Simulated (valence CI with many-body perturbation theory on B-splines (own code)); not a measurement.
## Fr XLVIII: calculated level list

Computed by configuration interaction combined with many-body perturbation theory (CI+MBPT): four valence electrons over a frozen Dirac-Fock core [Kr], a basis of 7 s, 7 p, 8 d, 6 f, 4 g, 1 h functions for each j, with the one-electron correlation potential Σ1 (screened to all orders), the two-electron term Σ2, the three-electron term Σ3, Breit, model QED; selected single and double excitations, second order for the rest, scaled by the run's own slope (own B-spline code, finite nucleus).

No measured spectrum was set against this ion. As an estimate, large intervals hold to a few tenths of a per cent, small ones and those within an open d or f shell to about a per cent. Excitations out of the core, of the other parity, are not computed and may begin above about 167 eV (a cautious bound); beyond it only levels of the ground parity were kept, without lifetimes.

Levels 1 to 34 of 34, with energies above the lowest level, (4d3/2^4) J=0. "Leading %" is the weight of the configuration and term that name the level; weights of strongly mixed levels are sums over their largest components and can fall short. In the jj column 3d3/2^4 stands for four electrons in 3d with j = 3/2. Lifetimes count E1, E2, E3, M1 and M2 decay at the calculated energies, and are blank where another channel may lead or the interval is too uncertain; long ones can be off by a factor of two.

```csv
No.,Configuration,Term,J,E (cm⁻¹),Leading %,Second component,Lifetime,Leading jj
1,4d4,3P,0,0,61,24 % 4d4 5D,,4d3/2^4 (99 %)
2,4d4,5D,1,312840,56,44 % 4d4 3P,1.36 μs,4d3/2^3 4d5/2 (99 %)
3,4d4,3F,4,363530,28,25 % 4d4 1G,,4d3/2^3 4d5/2 (99 %)
4,4d4,5D,2,374180,29,19 % 4d4 3D,273 μs,4d3/2^3 4d5/2 (97 %)
5,4d4,3F,3,386430,31,20 % 4d4 3G,,4d3/2^3 4d5/2 (98 %)
6,4d4,5D,0,660940,67,23 % 4d4 1S,584 ns,4d3/2^2 4d5/2^2 (99 %)
7,4d4,5D,2,661020,57,13 % 4d4 3P,799 ns,4d3/2^2 4d5/2^2 (97 %)
8,4d4,3H,4,675220,40,34 % 4d4 5D,1.34 μs,4d3/2^2 4d5/2^2 (99 %)
9,4d4,5D,3,680150,49,29 % 4d4 3G,1.36 μs,4d3/2^2 4d5/2^2 (97 %)
10,4d4,3H,5,698110,66,34 % 4d4 3G,2.74 μs,4d3/2^2 4d5/2^2 (100 %)
11,4d4,1I,6,712650,55,45 % 4d4 3H,6.08 ms,4d3/2^2 4d5/2^2 (100 %)
12,4d4,3D,1,715330,44,39 % 4d4 3P,1.43 μs,4d3/2^2 4d5/2^2 (98 %)
13,4d4,3F,3,727280,45,21 % 4d4 3D,2.08 μs,4d3/2^2 4d5/2^2 (99 %)
14,4d4,3G,4,732550,52,40 % 4d4 1G,,4d3/2^2 4d5/2^2 (99 %)
15,4d4,3F,2,737650,34,29 % 4d4 3P,4.44 μs,4d3/2^2 4d5/2^2 (98 %)
16,4d4,3F,2,786920,52,28 % 4d4 3P,1.18 μs,4d3/2^2 4d5/2^2 (98 %)
17,4d4,3F,4,805900,65,29 % 4d4 1G,4.33 μs,4d3/2^2 4d5/2^2 (98 %)
18,4d4,1D,2,855060,47,26 % 4d4 3P,20.1 μs,4d3/2^2 4d5/2^2 (97 %)
19,4d4,1S,0,920290,51,49 % 4d4 3P,3.99 μs,4d3/2^2 4d5/2^2 (93 %)
20,4d4,5D,4,1024000,41,24 % 4d4 3H,654 ns,4d3/2 4d5/2^3 (98 %)
21,4d4,3F,3,1027800,40,34 % 4d4 5D,586 ns,4d3/2 4d5/2^3 (98 %)
22,4d4,3D,1,1047400,46,30 % 4d4 3P,477 ns,4d3/2 4d5/2^3 (98 %)
23,4d4,3G,5,1055600,66,34 % 4d4 3H,1.17 μs,4d3/2 4d5/2^3 (100 %)
24,4d4,3H,6,1059800,55,45 % 4d4 1I,1.41 μs,4d3/2 4d5/2^3 (100 %)
25,4d4,3F,2,1085100,45,37 % 4d4 3P,752 ns,4d3/2 4d5/2^3 (98 %)
26,4d4,3D,3,1093300,37,30 % 4d4 1F,1.00 μs,4d3/2 4d5/2^3 (99 %)
27,4d4,1S,0,1120200,70,24 % 4d4 3P,1.28 μs,4d3/2 4d5/2^3 (91 %)
28,4d4,3P,1,1148400,87,10 % 4d4 3D,840 ns,4d3/2 4d5/2^3 (99 %)
29,4d4,3F,3,1150000,63,33 % 4d4 1F,1.17 μs,4d3/2 4d5/2^3 (100 %)
30,4d4,1G,4,1154300,63,24 % 4d4 3F,1.08 μs,4d3/2 4d5/2^3 (98 %)
31,4d4,1D,2,1165900,56,26 % 4d4 3P,1.17 μs,4d3/2 4d5/2^3 (94 %)
32,4d4,3F,4,1412500,45,21 % 4d4 1G,,4d5/2^4 (99 %)
33,4d4,1D,2,1448700,30,25 % 4d4 3D,,4d5/2^4 (97 %)
34,4d4,3P,0,1543300,56,40 % 4d4 1S,,4d5/2^4 (96 %)
```

The ionisation energy to 4d3 4F_3/2 of the next ion comes out as 2565.5 eV (NIST: 2564 ± 4 eV (theoretical)). All 34 levels together are meant to be complete up to 1345000 cm⁻¹.

Timing: the run behind this needed 83 s (wall time) on one thread of Intel Xeon at 2.3 GHz. The host was shared with other jobs.
